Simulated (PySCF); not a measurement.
Bonds (- single, = double, # triple, : aromatic): C1=C2 1.338 Å, C2-Si3 1.871 Å, Si3-Si4 2.360 Å, Si4-Ge5 2.384 Å, Si4-Br6 2.251 Å. C1 carries H7, H8; C2 carries H9; Si3 carries H10, H11; Si4 carries H12; Ge5 carries H13, H14, H15. Stereochemistry as in C=C[SiH2][Si@@H]([GeH3])Br. H7 is cis to Si3; H11 is pro-R; H10 is pro-S; H8 is trans to Si3.

Geometry: PBE0-D3(BJ)/def2-SVP; GIAO shifts from PySCF 2.14.0 with density-fitted response routines, gas phase, non-relativistic, averaged over equivalent atoms.

At PBE0/pcSseg-1 (209 basis functions, 41 s wall time on 1 thread of an Arm Neoverse V1, shared host):
```tsv
atoms	δ (ppm)
C1	148.3
C2	136.4
Si4	-12.8
Si3	-52.3
Ge5	-317.0
Br6	-226.6
H8	6.47
H7	6.43
H9	6.15
H12	5.49
H11	4.66
H10	4.41
H13/H14/H15	3.66
```

Shifts are taken against calculated references (same method and geometry level): $^{13}$C (σ = 184.41 ppm) and $^{29}$Si (σ = 351.99 ppm) and $^{1}$H (σ = 31.27 ppm) vs TMS; GeMe4 for $^{73}$Ge (σ = 1330.28 ppm); HBr for $^{79}$Br (σ = 2584.45 ppm).

Question: Predict the values at HF/pcSseg-1 on the same geometry.

Answer: 
| atoms | δ at HF/pcSseg-1 | change |
| --- | --- | --- |
| C1 | 149.0 | +0.7 |
| C2 | 134.9 | -1.5 |
| Si4 | -16.2 | -3.4 |
| Si3 | -47.6 | +4.7 |
| Ge5 | -272.4 | +44.6 |
| Br6 | -317.2 | -90.6 |
| H8 | 6.41 | -0.06 |
| H7 | 6.42 | -0.01 |
| H9 | 5.95 | -0.20 |
| H12 | 4.86 | -0.63 |
| H11 | 4.26 | -0.40 |
| H10 | 4.19 | -0.22 |
| H13/H14/H15 | 3.42 | -0.24 |

References, each an isolated molecule treated in the same way: $^{13}$C (σ = 190.85 ppm), $^{29}$Si (σ = 393.43 ppm), $^{1}$H (σ = 31.69 ppm) vs TMS; $^{73}$Ge (σ = 1497.88 ppm) vs GeMe4; $^{79}$Br (σ = 2633.01 ppm) vs HBr.

The largest change is at Br6 (bromine bonded to Si). Cost: 209 basis functions, 25 s wall time on 1 thread of an Arm Neoverse V1, shared host.

Relativistic effects, spin–orbit coupling among them, are left out; they matter for Br, Ge and for the light atoms bonded to it.
